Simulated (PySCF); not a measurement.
Compound: C₇H₁₃NO.
SMILES: `C/C=C\CCNC(C)=O`

Torsions of this conformer, `[CH3:1]/[CH:2]=[CH:3]\[CH2:4][CH2:5][NH:6][C:7]([CH3:8])=[O:9]`: C2–C3–C4–C5 -97°, C3–C4–C5–N6 -56°, C4–C5–N6–C7 -100°, C5–N6–C7–C8 178°.

The closed-shell ground state was solved at several levels (PySCF, density fitting, gas phase, non-relativistic). One conformer (not necessarily the lowest) at the PBE0-D3(BJ)/def2-SVP geometry, without solvent, vibrations or thermal averaging.

```tsv
level	basis functions	total energy (Eh)	HOMO (eV)	LUMO (eV)	gap (eV)	dipole (D)
CAM-B3LYP/def2-SVPD	287	-404.0685	-8.39	0.99	9.38	3.90
PBE0/pcSseg-1	218	-404.0259	-6.99	0.28	7.27	3.80
```

Q: Estimate the row for KT3/pcSseg-1, a basis of 218 functions; the other rows only guide the guess.

A: Total energy -410.7781 Eh, HOMO -5.68 eV, LUMO -0.70 eV, gap 4.98 eV, dipole 3.59 D.

Q: Over all these levels, which gives the widest orbital gap and which the narrowest?

A: CAM-B3LYP/def2-SVPD (range-separated hybrid) has the widest, 9.38 eV, and KT3/pcSseg-1 (GGA) the narrowest, 4.98 eV. Functional and basis both differ between the two, so the spread mixes both effects.

Q: How far do the dipole and the HOMO energy spread over the levels?

A: The dipole runs from 3.59 to 3.90 D (mean 3.76 D) and the HOMO from -8.39 to -5.68 eV.

Wall time of the runs with 22 atoms in the input: PBE0/pcSseg-1 NMR shielding, 41 s; KT3/pcSseg-1 NMR shielding, 60 s; TDDFT CAM-B3LYP/def2-SVPD, 10 min. They ran on one thread (processor not recorded). The times give a sense of scale, and aren't a controlled comparison.
